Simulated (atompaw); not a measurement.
# Building the PAW (atompaw) potential for Ni (PBE, scalar-relativistic).

* Element: nickel
* Generator: atompaw 4.2.0.5
* Type: PAW
* Functional: PBE
* Relativity: scalar-relativistic
* Frozen core: [Ne]
* Valence charge: 18
* Reference configuration: 3s2 3p6 3d8.5 4s1.5 4p0
* Partial waves: 3s (bound): rc 1.25 bohr; 4s (bound): rc 1.65 bohr; 3p (bound): rc 0.85 bohr; 4p (bound, empty): rc 1.65 bohr; 3d (bound): rc 1.65 bohr; 3d channel at 2.5 Ry: rc 1.65 bohr
* Local potential: bessel scheme, radius 1.50 bohr
* Core correction: smooth core density matched at 0.85 bohr
* Augmentation charge: besselshape compensation charge, radius 1.40 bohr; PAW radius 1.65 bohr; waves and projectors: custom polynom vanderbiltortho

All-electron outer shells of the reference configuration (PBE, scalar-relativistic, ld1.x):

| shell | level (eV) | outermost node (bohr) | outermost maximum (bohr) |
| --- | --- | --- | --- |
| 2s | -978.81 | 0.07 | 0.21 |
| 2p | -841.69 | – | 0.16 |
| 3s | -108.34 | 0.30 | 0.64 |
| 3p | -68.74 | 0.27 | 0.65 |
| 3d | -6.58 | – | 0.63 |
| 4s | -5.04 | 0.92 | 2.29 |
| 4p | -0.97 | 1.01 | 3.42 |

(1) Estimate the cutoffs (Ry, on a coarse ladder) from which the occupation-weighted sum of valence levels, in a spherical-Bessel basis at the reference potential, stays within 10 and 1 mRy of its value at 400 Ry.

(2) What does a ghost test show?

(3) Is the overlap operator S = 1 + Σ q|β⟩⟨β| positive definite (Bessel basis up to 400 Ry)?

(4) Which valence shell sets the plane-wave cutoff?

Results:

(1) 90 Ry and 160 Ry.

(2) No extra level below or beside the all-electron valence levels (s, p, d, f tested).

(3) Yes: its lowest eigenvalue is 0.48 (p channel).

(4) 3p: its level needs 100 Ry to come within 1 mRy, against 55 Ry for 3s.

Time and hardware: the atompaw run behind this took 6.9 s (wall time) on one thread (processor not recorded).
